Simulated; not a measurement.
Results of a calculation; reference values are marked as such.
Species: Sr3+. Configuration: [Ar] 3d10 4s2 4p5 (the NIST ground configuration).

Code: a radial shooting solver on a logarithmic mesh with Libxc functionals. Model: scalar-relativistic Kohn-Sham, SCAN, spin-polarised, spherical densities, finite nucleus; open shells are filled with parallel spins first (spin-orbit coupling, left out, can overturn this in heavy ions); meta-GGA in the generalised Kohn-Sham scheme; Fermi nuclear charge, rms radius 4.224 fm.

Energy parts (hartree):
| part | energy |
|---|---|
| total | -3178.05106 |
| kinetic | 3259.21200 |
| electron-nucleus | -7615.19662 |
| Hartree | 1282.74859 |
| exchange-correlation | -104.81503 |

Orbitals (lengths in bohr, moments of r in powers of bohr; r(90%) holds 90 % of the orbital's charge):
orbital  occ.  eigenvalue (hartree)  r(90%)       <r^4>   <1/r>     <r^2>
1s up       1             -588.2379  0.0701  0.00001105   38.99  0.002068
1s down     1             -588.2324  0.0701  0.00001105   38.99  0.002068
2s up       1             -81.05277   0.266    0.002119   8.720   0.03502
2s down     1             -81.05059   0.266    0.002119   8.720   0.03502
2p up       3             -72.04520   0.245    0.001531   8.497   0.02766
2p down     3             -72.04031   0.245    0.001531   8.496   0.02766
3s up       1             -13.65843   0.727      0.1197   2.927    0.2762
3s down     1             -13.65348   0.727      0.1195   2.926    0.2762
3p up       3             -10.71714   0.755      0.1387   2.767    0.2889
3p down     3             -10.71086   0.755      0.1383   2.767    0.2887
3d up       5              -5.88935   0.806      0.1861   2.509    0.3018
3d down     5              -5.88121   0.805      0.1843   2.510    0.3009
4s up       1              -2.60960    1.93       5.983   1.008     1.994
4s down     1              -2.55559    1.94       6.060   1.007     2.003
4p up       3              -1.88930    2.19       9.769  0.8891     2.513
4p down     2              -1.83767    2.20       10.02  0.8862     2.537

The highest occupied level is 4p down at -50.006 eV. The density falls to 0.001 e/bohr^3 at r = 3.14 bohr. The electron density at the nucleus is 6.193e+04 e/bohr^3 (large components only). The spin density at the nucleus is 0.3812 e/bohr^3 (1s -0.2375, 2s 0.1618, 3s 0.4337, 4s 0.0232). For comparison, the ionisation energy in NIST's Atomic Spectra Database is 56.280 eV (semi-empirical). In exact Kohn-Sham theory the highest level is minus the ionisation energy, but local and semilocal functionals leave it too shallow, through self-interaction and a potential that decays too fast; potentials with the right tail come closer. Summed over all electrons, <r^2> = 22.15 bohr^2, which gives a Langevin (diamagnetic) susceptibility term of -17.5 x 10^-6 cm^3/mol.

Empty levels of this run are not shown, since the potential may be unsettled where no density lies.

Timing: the run behind this took 0.22 s of wall time on one thread (processor not recorded).
